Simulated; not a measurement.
The numbers below are computed, except where a source is named.
Species: the radon ion Rn2+. Configuration: [Xe] 4f14 5d8 6s2 6p6 (not the ground configuration). Code: a radial shooting solver on a logarithmic mesh with Libxc functionals. Model: Dirac Kohn-Sham, BLYP, spin-unpolarised, spherical densities, finite nucleus; open shells fill j = l - 1/2 first; Fermi nuclear charge, rms radius 5.6915 fm. Some entries of the table are withheld. Estimate them.

orbital,occ.,eigenvalue (eV),<r> (bohr),<1/r> (bohr^-1)
1s1/2,2,-98398.06,(1),109.2
2s1/2,2,(2),0.06253,27.24
2p1/2,2,-17263.59,(3),27.21
2p3/2,4,-14512.49,(4),21.08
3s1/2,2,-4422.515,0.1626,9.968
3p1/2,2,-4117.476,0.1532,9.883
3p3/2,4,-3495.228,0.1703,8.274
3d3/2,4,-2996.221,0.1475,8.176
3d5/2,6,-2865.911,0.1526,7.831
4s1/2,2,-1079.544,0.3565,4.254
4p1/2,2,-944.6657,0.3562,4.146
4p3/2,4,-788.1663,0.3915,3.590
4d3/2,4,-568.9393,0.3922,3.402
4d5/2,6,-539.7713,0.4032,3.280
4f5/2,6,-253.5193,0.4038,(5)
4f7/2,8,-246.4615,0.4096,(6)
5s1/2,2,-232.9471,0.7654,1.833
5p1/2,2,-183.6266,(7),1.721
5p3/2,4,-150.1229,(8),1.521
5d3/2,4,-78.3595,1.027,1.285
5d5/2,4,-73.6124,1.058,1.242
6s1/2,2,-44.6929,1.736,0.7577
6p1/2,2,-31.4523,1.969,0.6611
6p3/2,4,-26.2860,2.198,0.5833

Answer. 
(1) 1s1/2 <r> (bohr): 0.01505
(2) 2s1/2 eigenvalue (eV): -17930.85
(3) 2p1/2 <r> (bohr): 0.05102
(4) 2p3/2 <r> (bohr): 0.06045
(5) 4f5/2 <1/r> (bohr^-1): 2.977
(6) 4f7/2 <1/r> (bohr^-1): 2.932
(7) 5p1/2 <r> (bohr): 0.8049
(8) 5p3/2 <r> (bohr): 0.8853

The run behind this took 0.25 s on one thread (processor not recorded).
